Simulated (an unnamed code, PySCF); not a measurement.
Species: C4H7O (charge 0, doublet). It need not be the lowest isomer of its formula. 
Structure (B3LYP-D3(BJ)/def2-TZVP (unnamed code) minimum search):
SMILES: CC[CH]C=O
```xyz
12

C     -2.1324    -0.2567    -0.0089
C     -0.8336     0.2921    -0.6231
C      0.3179    -0.6146    -0.4117
C      1.4949    -0.2370     0.2967
O      1.6679     0.8773     0.7952
H     -2.3837    -1.2361    -0.4206
H     -2.9630     0.4198    -0.2140
H     -2.0355    -0.3586     1.0726
H     -0.5978     1.2718    -0.2078
H     -0.9868     0.4204    -1.7022
H      0.2638    -1.6290    -0.7956
H      2.2785    -1.0100     0.3881
```
Charge 0, spin multiplicity 2.

Dipole moments at this geometry, in debye (magnitudes).

| level | program | dipole (D) |
|---|---|---|
| SVWN5/def2-TZVPD | unnamed code | ? |
| PBE/def2-TZVPD | PySCF | 3.16 |
| r2SCAN/def2-TZVPD | unnamed code | 3.14 |
| B3LYP/def2-TZVPD | unnamed code | 3.22 |
| PBE0/def2-TZVPD | unnamed code | 3.19 |
| BHLYP/def2-TZVPD | unnamed code | 3.22 |
| r2SCANh/def2-TZVPD | unnamed code | 3.15 |
| r2SCAN0/def2-TZVPD | unnamed code | 3.15 |
| M06-2X/def2-TZVPD | PySCF | 3.33 |
| HSE06/def2-TZVPD | unnamed code | 3.19 |
| LC-wPBE/def2-TZVPD | unnamed code | 3.26 |
| wB97M-V/def2-TZVPD | unnamed code | 3.24 |
| wB97X-V/def2-TZVPD | unnamed code | 3.25 |
| CCSD(T)/aug-cc-pVDZ | unnamed code | ? |

### Question
What belongs in the gaps?

### Answer

- SVWN5/def2-TZVPD, dipole (D): 3.29
- CCSD(T)/aug-cc-pVDZ, dipole (D): 3.02
